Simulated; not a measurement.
Values are calculated unless marked as measured or tabulated.
All-electron atom: Ds in [Rn] 5f14 6d9 7s1 (a chosen configuration; the ground configuration is not known). Level of theory: Dirac Kohn-Sham, HCTH/407, spin-unpolarised, spherical densities, point nucleus; open shells are shared between the two j in proportion to 2j + 1 (a radial shooting solver on a logarithmic mesh with Libxc functionals).

Radial electron density D(r) = 4 pi r^2 rho(r):

| r (bohr) | D(r) (e/bohr) |
|---|---|
| 0.00218 | 134.6 |
| 0.002979 | 163.4 |
| 0.004102 | 187.0 |
| 0.005604 | 197.0 |
| 0.007656 | 190.3 |
| 0.01046 | 173.0 |
| 0.01429 | 164.5 |
| 0.01952 | 182.9 |
| 0.02667 | 215.3 |
| 0.03644 | 217.1 |
| 0.04978 | 187.7 |
| 0.068 | 196.9 |
| 0.0929 | 225.2 |
| 0.1269 | 179.2 |
| 0.1748 | 159.5 |
| 0.2388 | 169.5 |
| 0.3262 | 97.59 |
| 0.4457 | 70.19 |
| 0.6088 | 64.11 |
| 0.8318 | 37.29 |
| 1.136 | 20.42 |
| 1.552 | 10.83 |
| 2.121 | 5.012 |
| 2.897 | 1.834 |
| 3.958 | 0.4575 |
| 5.407 | 0.07398 |
| 7.387 | 0.004879 |

D(r) has 5 maxima, at r = 0.00579, 0.0315, 0.0914, 0.217, 0.498 bohr, and minima at 0.0137, 0.0557, 0.158, 0.428 bohr, inside which lie 2.22, 10.58, 30.26, 63.56 electrons.

The run behind this took 0.23 s of wall time on one thread (processor not recorded).
